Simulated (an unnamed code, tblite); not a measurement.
Cost and result up the ladder for Sn₆ (6 atoms). Charge 0, multiplicity 1. Geometry: PBE-D4/def2-SVP.

Cartesian coordinates in Å:
```
Sn 1.531 -0.596 -0.495
Sn 0.274 -1.053 2.116
Sn -1.039 -1.967 -0.844
Sn -1.531 0.596 0.494
Sn 1.038 1.966 0.845
Sn -0.273 1.053 -2.116
```

The unnamed code on 2 threads of AMD EPYC 7R13 on a shared host and a share (18 GiB) of an NVIDIA H100 80GB HBM3; xTB runs through tblite. Times are rough, summed over both states, and most runs start from the orbitals of an earlier one. PBE0-D4/def2-TZVP serves as the yardstick here, not as an exact answer. The other state is a doublet.

In the def2 sets Sn takes a core potential; there is no spin–orbit coupling. The xTB rows come from tblite. HOMO above LUMO, or a gap near zero within one spin, warns that the state may not be the lowest or that an electron is smeared out.

Raw xTB energies of ions are shifted by several eV.

```
                            level  functions  wall time  vertical IE (eV)  difference from PBE0-D4/def2-TZVP (eV)                                     remarks
                         GFN1-xTB         54          –             11.48                                    4.40                                           –
                         GFN2-xTB         54          –             12.07                                    4.98                                           –
revPBE-D4/def2-TZVP (with forces)        300       17 s              6.89                                   -0.19  gap within one spin near zero (+1 doublet)
                 PBE-D4/def2-TZVP        300       17 s              6.96                                   -0.12  gap within one spin near zero (+1 doublet)
                PBE0-D4/def2-TZVP        300       18 s              7.08                                    0.00                                           –
```

Cost: PBE0-D4/def2-TZVP single point in the unnamed code (2 runs), 5.5 to 12 s each on one NVIDIA H100 GPU, with 2 threads. The machines and some GPUs were shared, and the unnamed code was a development build.
